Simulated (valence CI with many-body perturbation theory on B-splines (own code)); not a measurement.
## Hyperfine factors and g values of Md LXIII

Method: configuration interaction combined with many-body perturbation theory (CI+MBPT): three valence electrons over a frozen Dirac-Fock core [Kr], radial functions for each j: 7 s, 7 p, 8 d, 6 f, 4 g, 1 h, with the one-electron correlation potential Σ1 (screened to all orders), the two-electron term Σ2, the three-electron term Σ3, Breit, model QED; selected single and double excitations, second order for the rest, scaled by the run's own slope (own B-spline code, finite nucleus).

No measured spectrum was set against this ion. As an estimate, large intervals hold to a few tenths of a per cent, small ones and those within an open d or f shell to about a per cent. Excitations out of the core, of the other parity, are not computed and may begin above about 213 eV (a cautious bound); beyond it only levels of the ground parity were kept, without lifetimes.

A/g_I is the dipole constant over the nuclear g factor μ/I (μ in nuclear magnetons, uniformly magnetised nucleus), B/Q the quadrupole constant per barn. Both hold the static response of the core; the bare values leave it out. Large factors of s and p1/2 electrons are usually good to 5 to 10 %; those of open d and f shells near neutrality can be off by tens of per cent, and small factors of p3/2, d and f electrons come from cancelling terms and can be off by a factor of two or in sign, in half-filled shells by more. B is blank for J = 1/2, where it vanishes, and for nearly pure S terms. Energies count from the lowest level.

Levels are named by their leading jj configuration (3d3/2^4 stands for four electrons in 3d with j = 3/2), which in mixed levels can hold well under half, so a name can repeat and another be missing. Letters in brackets count levels of one name in rising energy.

```tsv
Level	E (cm⁻¹)	g	A/g_I (MHz)	A/g_I bare	B/Q (MHz/b)	B/Q bare
(4d3/2^3) J=3/2	0	0.758	102000	100000	-77300	-75200
(4d3/2^2 4d5/2) J=5/2 [a]	724240	1.060	55900	56200	-42300	-41300
(4d3/2^2 4d5/2) J=3/2	750350	1.150	43900	44900	-9060	-8730
(4d3/2^2 4d5/2) J=9/2	774950	1.021	64400	64500	79000	75900
(4d3/2^2 4d5/2) J=7/2	777830	1.028	62500	62500	33500	32100
(4d3/2^2 4d5/2) J=1/2	778230	1.767	-53700	-48000		
(4d3/2^2 4d5/2) J=5/2 [b]	897090	1.197	37100	38400	128000	123000
(4d3/2 4d5/2^2) J=7/2 [a]	1490600	1.140	42300	43200	-17300	-16900
(4d3/2 4d5/2^2) J=9/2	1517800	1.127	46600	47400	15500	14400
(4d3/2 4d5/2^2) J=3/2 [a]	1538000	1.091	54100	54600	-68200	-65900
(4d3/2 4d5/2^2) J=1/2	1553400	1.551	-28800	-25000		
(4d3/2 4d5/2^2) J=5/2 [a]	1553800	1.337	8990	11300	74000	71400
(4d3/2 4d5/2^2) J=11/2	1563600	1.081	53500	53900	146000	141000
(4d3/2 4d5/2^2) J=7/2 [b]	1603900	1.072	56000	56500	30700	30100
(4d3/2 4d5/2^2) J=5/2 [b]	1606600	1.067	58300	58700	-26200	-25300
(4d3/2 4d5/2^2) J=3/2 [b]	1705900	0.844	94400	93200	99000	95800
(4d5/2^3) J=9/2	2284700	1.177	36100	37200	4400	4280
(4d5/2^3) J=3/2	2347300	1.173	36400	37500	1480	1400
(4d5/2^3) J=5/2	2395500	1.177	36100	37300	4060	3930
```

Run time: the run behind this needed 39 s (wall time) on one thread of Intel Xeon at 2.3 GHz. The host was shared with other jobs, which can slow a run.
